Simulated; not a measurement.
The meitnerium anion Mt- inside a hard spherical wall (all orbitals vanish at R), configuration held at [Rn] 5f14 6d8 7s2 and not refilled when levels cross. Method: scalar-relativistic Kohn-Sham, PBE, spin-unpolarised, spherical densities, finite nucleus; Fermi nuclear charge, rms radius 6.02 fm (estimated from 0.836 A^(1/3) + 0.57 fm); computed with a radial shooting solver on a logarithmic mesh with Libxc functionals. Eigenvalues in eV, with the zero of energy where the potential of the charges vanishes at infinity; a dash marks a level that is unbound or too diffuse for the functional's potential to be trusted. A positive occupied level is held by the wall or, in an anion where self-interaction has pushed it up, behind a barrier. The pressure on the wall is -dE/dV.

| R (bohr) | E (hartree) | kinetic (hartree) | e(6p) | e(5f) | e(7s) | e(6d) | e(7p, empty) | e(7d, empty) | pressure (GPa) |
|---|---|---|---|---|---|---|---|---|---|
| 20 | -43589.3990 | 56377.771 | -42.580 | -41.913 | -1.272 | 1.585 | 2.405 | 2.802 | < 0.0001 |
| 15 | -43589.3988 | 56377.771 | -42.533 | -41.866 | -1.236 | 1.628 | 3.110 | 4.028 | 0.000741 |
| 10 | -43589.3967 | 56377.780 | -42.309 | -41.640 | -1.068 | 1.828 | 4.252 | 6.993 | 0.0372 |
| 4 | -43588.5962 | 56381.529 | -31.912 | -30.512 | 9.114 | 11.369 | 22.607 | 43.612 | 159 |
| 3 | -43585.8396 | 56392.819 | -18.109 | -14.629 | 30.454 | 26.693 | 55.916 | 93.321 | 1540 |
| 1.5 | -43491.8896 | 56738.869 | 151.77 | 133.50 | 421.15 | 250.20 | 543.25 | 662.38 | 306000 |

Cost: 6 timed runs behind this took 0.22 to 0.31 s of wall time each (median 0.25 s), on one thread of Arm Neoverse N1. The hosts were shared, so the times are rough.
